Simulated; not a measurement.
Dispersion coefficients C6 (hartree bohr^6) between ground-configuration atoms and ions, from the Casimir-Polder integral (3/pi) of alpha_A(iw) alpha_B(iw). Calculated with a radial shooting solver on a logarithmic mesh with Libxc functionals: scalar-relativistic Kohn-Sham, LDA (Slater exchange, VWN5 correlation), spin-polarised, spherical densities, finite nucleus; open shells are filled with parallel spins first (spin-orbit coupling, left out, can overturn this in heavy ions); Fermi nuclear charge, rms radius of each element as measured or else 0.836 A^(1/3) + 0.57 fm. Response by self-consistent Sternheimer equations with the Hartree and adiabatic LDA kernel, the relativistic mass of each level held fixed and spin-orbit coupling left out. For heavy and open-shell atoms this level of theory can miss by tens of per cent.

| C6 | Hf | Hf+ | Hf2+ | Hf3+ | Hf4+ | Hf5+ | Hf6+ |
|---|---|---|---|---|---|---|---|
| Hf | 1202 |  |  |  |  |  |  |
| Hf+ | 751.1 | 480.6 |  |  |  |  |  |
| Hf2+ | 281.8 | 187.4 | 80.56 |  |  |  |  |
| Hf3+ | 150.0 | 103.5 | 48.32 | 30.81 |  |  |  |
| Hf4+ | 87.93 | 62.39 | 31.33 | 20.97 | 14.85 |  |  |
| Hf5+ | 72.63 | 51.81 | 26.43 | 17.89 | 12.79 | 11.04 |  |
| Hf6+ | 61.98 | 44.31 | 22.77 | 15.49 | 11.13 | 9.621 | 8.392 |

Static polarisabilities (bohr^3): Hf ([Xe] 4f14 5d2 6s2) 94.77, Hf+ ([Xe] 4f14 5d1 6s2) 48.96, Hf2+ ([Xe] 4f14 5d2) 15.41, Hf3+ ([Xe] 4f14 5d1) 6.536, Hf4+ ([Xe] 4f14) 3.258, Hf5+ ([Xe] 4f13) 2.622, Hf6+ ([Kr] 4d10 4f13 5s2 5p5) 2.215. The combination rule 2 Ca Cb / ((alpha_b/alpha_a) Ca + (alpha_a/alpha_b) Cb) gives 27.42 for Hf2+-Hf4+, against 31.33 from the integral.

Cost: 7 timed runs behind this needed 2.6 to 3.5 s of wall time each (median 3 s), on one thread (processor not recorded).
